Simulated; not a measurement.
Isolated molecules relaxed with PBE0-D4/def2-TZVP; ΔE leaves out vibrations. CCSD(T)/CBS adds triple-zeta CCSD(T) − MP2 to the extrapolated MP2 energy (def2 sets, frozen cores). This one scheme is used for every species. DFT in def2-TZVPP. B3LYP here is the variant with VWN-RPA as its local correlation; programs differ in this. Elements past krypton have def2 core potentials. For I outer-core shells are correlated without core-valence functions, which leaves a few kJ/mol of doubt a bond. One conformer a species, not always the lowest.

`CC[SiH2][AlH2]` + HI → `CC[SiH2]I` + `[AlH3]`  (cleavage of the Si–Al bond)

`CC[SiH2][AlH2]`:

```xyz
13

C     0.881   -0.399   -1.469
C    -0.589   -0.335   -1.068
Si   -0.894    0.749    0.448
Al    0.335    0.020    2.449
H     1.495   -0.825   -0.670
H     1.031   -1.017   -2.358
H     1.278    0.595   -1.691
H    -0.969   -1.340   -0.856
H    -1.194    0.052   -1.895
H    -0.501    2.156    0.119
H    -2.359    0.794    0.752
H     0.278    0.863    3.797
H     1.208   -1.313    2.442
```

HI:

Cartesian coordinates in Å:
```
I 0.343 0.336 0.646
H -0.343 -0.336 -0.646
```

`CC[SiH2]I`:

Z-matrix (Å, degrees):
```
C
C 1 1.527
H 1 1.093 2 111.6
H 1 1.093 2 111.6 3 120.3
H 1 1.093 2 111.1 3 -119.9
Si 2 1.868 1 112.2 3 -60.1
H 2 1.094 1 111.0 3 178.9
H 2 1.094 1 111.0 3 60.9
I 6 2.449 2 110.3 1 -179.9
H 6 1.485 2 111.4 1 -61.0
H 6 1.485 2 111.4 1 61.2
```

`[AlH3]`:

```xyz
4

Al    0.000    0.000    0.000
H     0.335    0.778   -1.341
H     0.045    0.761    1.390
H    -0.380   -1.539   -0.050
```

```json
{"level": "r2SCAN-D4", "ΔE (kJ/mol)": "-87.5", "difference from CCSD(T)/CBS": "6.5"}
{"level": "PBE0-D4", "ΔE (kJ/mol)": "-82.6", "difference from CCSD(T)/CBS": "11.4"}
{"level": "B3LYP-D4", "ΔE (kJ/mol)": "-88.0", "difference from CCSD(T)/CBS": "6.0"}
{"level": "ωB97X-V", "ΔE (kJ/mol)": "-89.6", "difference from CCSD(T)/CBS": "4.4"}
{"level": "ωB97M-V", "ΔE (kJ/mol)": "-95.3", "difference from CCSD(T)/CBS": "-1.3"}
{"level": "PBE", "ΔE (kJ/mol)": "-75.6", "difference from CCSD(T)/CBS": "18.4"}
{"level": "PBE0", "ΔE (kJ/mol)": "-82.2", "difference from CCSD(T)/CBS": "11.8"}
{"level": "HF/def2-TZVPP", "ΔE (kJ/mol)": "-104.0", "difference from CCSD(T)/CBS": "-10.0"}
{"level": "MP2/def2-TZVPP", "ΔE (kJ/mol)": "-102.2", "difference from CCSD(T)/CBS": "-8.2"}
{"level": "CCSD/def2-TZVPP", "ΔE (kJ/mol)": "-86.4", "difference from CCSD(T)/CBS": "7.6"}
{"level": "CCSD(T)/def2-TZVPP", "ΔE (kJ/mol)": "-85.4", "difference from CCSD(T)/CBS": "8.6"}
{"level": "HF/def2-QZVPP", "ΔE (kJ/mol)": "-104.8", "difference from CCSD(T)/CBS": "-10.8"}
{"level": "MP2/def2-QZVPP", "ΔE (kJ/mol)": "-107.4", "difference from CCSD(T)/CBS": "-13.4"}
{"level": "SCS-MP2/def2-QZVPP", "ΔE (kJ/mol)": "-103.9", "difference from CCSD(T)/CBS": "-9.9"}
{"level": "MP2/CBS(def2)", "ΔE (kJ/mol)": "-110.8", "difference from CCSD(T)/CBS": "-16.8"}
{"level": "CCSD/CBS(def2)", "ΔE (kJ/mol)": "-95.0", "difference from CCSD(T)/CBS": "-1.0"}
{"level": "CCSD(T)/CBS", "ΔE (kJ/mol)": "-94.0", "difference from CCSD(T)/CBS": "0"}
```

Largest T1 diagnostic among the species: 0.011.

From PBE to PBE0 (25 % exact exchange), in def2-TZVPP and without D4, ΔE moves by −6.6 kJ/mol.

CCSD(T)/CBS has its own doubt, a few kJ/mol and more with outer-core shells, so smaller differences from it don't rank the levels.

Wall times of runs on species here (2 to 13 atoms): B97M-V/def2-TZVPP single point (2 runs), 0.9 to 1 s each on 2 threads; B3LYP-D4/def2-TZVPP single point (4 runs), 0.4 to 6 s each on 2 to 4 threads; CCSD(T)/def2-QZVPP single point (2 runs), 2.6 to 4.9 s each on 2 threads; wB97X-V/def2-TZVPP single point (4 runs), 0.9 to 10 s each on 2 to 4 threads; PBE0-D4/def2-TZVP relaxation (4 runs), 1.1 to 33 s each on 2 to 4 threads; CCSD(T)/def2-TZVPP single point (4 runs), 0.8 s to 4.4 min each on 2 to 4 threads. The processor was Arm Neoverse V1 (where recorded). Some hosts were shared, and the program was a development build.
